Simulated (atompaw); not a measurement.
# PBEsol PAW (atompaw) dataset for Pu, non-relativistic all-electron reference.

```
Element                 : plutonium (Pu)
Generator               : atompaw 4.2.0.5
Type                    : PAW
Functional              : PBEsol
Relativity              : non-relativistic
Frozen core             : [Xe] 4f14 5d10
Valence charge          : 16
Reference configuration : 5f6 6s2 6p6 6d0 7s2 7p0
Partial waves           : 6s (bound): rc 2.40 bohr; 7s (bound): rc 2.35 bohr; 6p (bound): rc 3.00 bohr; 7p (bound, empty): rc 3.00 bohr; 6d (bound, empty): rc 3.00 bohr; 6d channel at 2.6 Ry: rc 3.00 bohr; 5f (bound): rc 1.40 bohr; 5f channel at -0.25 Ry: rc 1.40 bohr
Local potential         : vpsmatchnc scheme with l = 4 at 0 Ry, radius 2.50 bohr
Core correction         : smooth core density matched at 2.85 bohr
Augmentation charge     : sinc compensation charge, radius 2.90 bohr; PAW radius 3.00 bohr; waves and projectors: custom polynom2 7 10 vanderbiltortho
```

All-electron outer shells of the reference configuration (PBEsol, non-relativistic, ld1.x):

```csv
shell,level (eV),outermost node (bohr),outermost maximum (bohr)
5p,-201.86,0.42,0.72
5d,-110.73,0.42,0.76
6s,-35.08,0.86,1.50
6p,-21.04,0.90,1.66
5f,-8.28,0.41,0.95
7s,-3.23,1.98,4.19
6d,-2.72,1.03,2.30
7p,-1.34,2.30,5.24
```

Problem. Does the generator finish with these settings?

Solution. Yes, a potential is produced.

Problem. Estimate the cutoffs (Ry, on a coarse ladder) from which the occupation-weighted sum of valence levels, in a spherical-Bessel basis at the reference potential, stays within 10 and 1 mRy of its value at 400 Ry.

Solution. over 300 Ry and over 300 Ry.

Problem. Does the potential have ghost states?

Solution. Ghost states, extra bound levels that the all-electron valence spectrum of the same l lacks: s at -164.4 eV, p at -10.8 eV. A true bound ghost makes a file unfit for plane-wave use.

Problem. Is the overlap operator S = 1 + Σ q|β⟩⟨β| positive definite (Bessel basis up to 400 Ry)?

Solution. Yes: its lowest eigenvalue is 0.29 (s channel).

Problem. Which valence shell sets the plane-wave cutoff?

Solution. 5f: its level needs over 300 Ry to come within 1 mRy, against 21 Ry for 6s.

Time and hardware: the atompaw run behind this needed 1.6 s on one thread (processor not recorded).
